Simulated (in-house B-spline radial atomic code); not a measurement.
Pa²⁺: [Rn] 5f2 6d1

Computed with a radial B-spline atomic code at the basis-set limit: Dirac-Kohn-Sham BHandHLYP, spherical fractional occupations, Fermi nucleus of rms radius 5.69952 fm.

Effective charges: Z_r = [3n² - l(l+1)]/(2<r>) from the radius, Z_e = n√(-2ε) from the energy, and Slater's rules. Values are occupation-weighted means over j. An effective charge above Z reflects the relativistic contraction of the inner shells.

```json
{"shell": "1s", "electrons": "2", "ε (eV)": "-113040", "<r> (bohr)": "0.01388", "Z_r": "108.07", "Z_e": "91.15", "Slater": "90.70"}
{"shell": "2s", "electrons": "2", "ε (eV)": "-21130", "<r> (bohr)": "0.05749", "Z_r": "104.37", "Z_e": "78.82", "Slater": "86.85"}
{"shell": "2p", "electrons": "6", "ε (eV)": "-17946", "<r> (bohr)": "0.05335", "Z_r": "93.72", "Z_e": "72.64", "Slater": "86.85"}
{"shell": "3s", "electrons": "2", "ε (eV)": "-5365.7", "<r> (bohr)": "0.1496", "Z_r": "90.27", "Z_e": "59.58", "Slater": "79.75"}
{"shell": "3p", "electrons": "6", "ε (eV)": "-4457.6", "<r> (bohr)": "0.1527", "Z_r": "81.86", "Z_e": "54.30", "Slater": "79.75"}
{"shell": "3d", "electrons": "10", "ε (eV)": "-3518", "<r> (bohr)": "0.1403", "Z_r": "74.84", "Z_e": "48.24", "Slater": "69.85"}
{"shell": "4s", "electrons": "2", "ε (eV)": "-1390", "<r> (bohr)": "0.3257", "Z_r": "73.70", "Z_e": "40.43", "Slater": "63.25"}
{"shell": "4p", "electrons": "6", "ε (eV)": "-1086.3", "<r> (bohr)": "0.348", "Z_r": "66.10", "Z_e": "35.74", "Slater": "63.25"}
{"shell": "4d", "electrons": "10", "ε (eV)": "-735.4", "<r> (bohr)": "0.3638", "Z_r": "57.72", "Z_e": "29.41", "Slater": "51.85"}
{"shell": "4f", "electrons": "14", "ε (eV)": "-379.52", "<r> (bohr)": "0.3624", "Z_r": "49.67", "Z_e": "21.13", "Slater": "40.45"}
{"shell": "5s", "electrons": "2", "ε (eV)": "-324.23", "<r> (bohr)": "0.6848", "Z_r": "54.76", "Z_e": "24.41", "Slater": "33.35"}
{"shell": "5p", "electrons": "6", "ε (eV)": "-228.31", "<r> (bohr)": "0.765", "Z_r": "47.71", "Z_e": "20.48", "Slater": "33.35"}
{"shell": "5d", "electrons": "10", "ε (eV)": "-114.07", "<r> (bohr)": "0.9081", "Z_r": "37.99", "Z_e": "14.48", "Slater": "19.85"}
{"shell": "6s", "electrons": "2", "ε (eV)": "-64.537", "<r> (bohr)": "1.52", "Z_r": "35.53", "Z_e": "13.07", "Slater": "11.55"}
{"shell": "6p", "electrons": "6", "ε (eV)": "-39.729", "<r> (bohr)": "1.833", "Z_r": "28.92", "Z_e": "10.25", "Slater": "11.55"}
{"shell": "6d", "electrons": "1", "ε (eV)": "-12.553", "<r> (bohr)": "2.939", "Z_r": "17.35", "Z_e": "5.76", "Slater": "3.00"}
{"shell": "5f", "electrons": "2", "ε (eV)": "-12.025", "<r> (bohr)": "1.65", "Z_r": "19.09", "Z_e": "4.70", "Slater": "12.65"}
```

The least bound orbital is 5f7/2 at -11.77 eV, while the most diffuse is 6d5/2 (<r> = 2.983 bohr against 1.674 bohr): energy order and size order differ.

Spin-orbit splittings of the orbital energies (j = l + 1/2 above j = l - 1/2 when positive): 2p 3628 eV, 3p 837.8 eV, 3d 170.3 eV, 4p 218.6 eV, 4d 40.48 eV, 4f 10.37 eV, 5p 50.85 eV, 5d 7.608 eV, 6p 8.799 eV, 6d 0.4653 eV, 5f 0.602 eV.

For the 1s electron the small component carries 12.4 % of the norm, the zero-frequency Breit interaction raises the level by 491.9 eV, self-energy by 335.1 eV, and vacuum polarisation lowers it by 82.25 eV.

Caution: exact exchange at fractional occupations of open shells leaves self-interaction of up to several eV.

Time and hardware: the calculation behind this took 5.8 s on one thread (processor not recorded).
